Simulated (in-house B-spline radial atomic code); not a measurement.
## Ionising Bh VI (Bh5+) with different functionals

Computed with a radial B-spline atomic code at the basis-set limit: four-component Dirac-Coulomb Hamiltonian, Fermi nucleus of rms radius 5.97332 fm, spin-restricted, spherical fractional occupations for the functionals, and exact exchange of hybrids averaged over the configuration. The ionisation energy is the difference of two self-consistent energies, [Rn] 5f14 6d2 → [Rn] 5f14 6d1, without Breit or QED terms; ε is the level of the shell that loses the electron (mean over j). The electron is taken from both j subshells in proportion to 2j + 1, so the result is a j average, not the step between ground levels.

```
   method                    rung  ΔSCF (eV)  -ε(6d) (eV)
     PBE0           global hybrid      60.50        55.88
    wB97X  range-separated hybrid          ?            ?
    HSE06  range-separated hybrid          ?            ?
CAM-B3LYP  range-separated hybrid      60.71        57.53
```

Q: What does HSE06 give?

A: ΔSCF 60.48 eV, and -ε(6d) = 55.44 eV.

Q: What does wB97X give?

A: ΔSCF 60.18 eV, and -ε(6d) = 58.24 eV.

Q: Among the functionals, which spreads more, the ΔSCF values or the orbital energies?

A: The orbital energies: ΔSCF values span about 0.53 eV and the orbital energies 2.80 eV; here energy differences depend much less on the functional than eigenvalues do.

Q: How do they compare with the NIST value?

A: NIST lists 62.1 eV ± 0.5 (semi-empirical, ground level to ground level). Errors run from -1.92 to -1.39 eV. The correlated functionals all miss on the same side by more than they spread, so the cause is common to them (Breit-QED terms, spin polarisation, the choice among j levels, multiplet and fine-structure energies, or a listed next ion that isn't the cheapest removal here) and closeness doesn't rank the functionals.

Timing: 4 timed runs behind this took 2.8 to 9.2 s of wall time each, on one thread (processor not recorded).
